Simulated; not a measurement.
One change: `CC[O][Ge]([O]C)([O]C)[O]CC` becomes `CC[O][GeH]([O]C)[O]C`.

PBE0-D4/def2-TZVP geometries, multiplicity 1. Each molecule was computed in one conformer, which needn't be the lowest.

Scalar relativity is left out up to krypton.

```tsv
property	`CC[O][Ge]([O]C)([O]C)[O]CC`
HOMO–LUMO gap (PBE/def2-TZVPP) / eV	5.67
size of the dipole moment (PBE/def2-TZVPP) / D	0.23
HOMO energy (PBE0/def2-TZVPP) / eV	-8.01
LUMO energy (B3LYP/def2-TZVPP) / eV	0.04
size of the dipole moment (ωB97M-V/def2-TZVPP) / D	0.21
HOMO energy (B3LYP/def2-TZVPP) / eV	-7.77
```

(1) What does the change do to each property? (Estimate.)

## Answers

(1) The calculation gave: 
```csv
property,`CC[O][GeH]([O]C)[O]C`,shift
HOMO–LUMO gap (PBE/def2-TZVPP) / eV,6.14,0.47
size of the dipole moment (PBE/def2-TZVPP) / D,1.08,0.85
HOMO energy (PBE0/def2-TZVPP) / eV,-7.92,0.09
LUMO energy (B3LYP/def2-TZVPP) / eV,0.51,0.47
size of the dipole moment (ωB97M-V/def2-TZVPP) / D,1.20,0.99
HOMO energy (B3LYP/def2-TZVPP) / eV,-7.69,0.08
```

With PBE0 the HOMO rises by 0.09 eV and the LUMO rises by 0.50 eV, so the gap widens by about 0.41 eV. PBE moves the HOMO by 0.03 eV and ωB97M-V by 0.12 eV. Dipoles are sizes alone; their direction can turn.

B3LYP here is the variant with VWN-RPA as its local correlation; programs differ in this.

Positive LUMOs are unbound, so they and the gaps depend on the basis.

Wall-clock times of runs on species here (20 to 27 atoms): PBE0-D4/def2-TZVPP single point (2 runs), 2.3 to 3.3 s each; B97M-V/def2-TZVPP single point (2 runs), 3 to 3.3 s each; wB97M-V/def2-TZVPP single point (2 runs), 3.8 to 7 s each; PBE0-D4/def2-TZVP relaxation (2 runs), 12 to 21 s each. They ran on one NVIDIA H100 GPU, with 6 to 11 threads (processor not recorded). Some GPUs were shared, so the times are rough. The program was a development build.
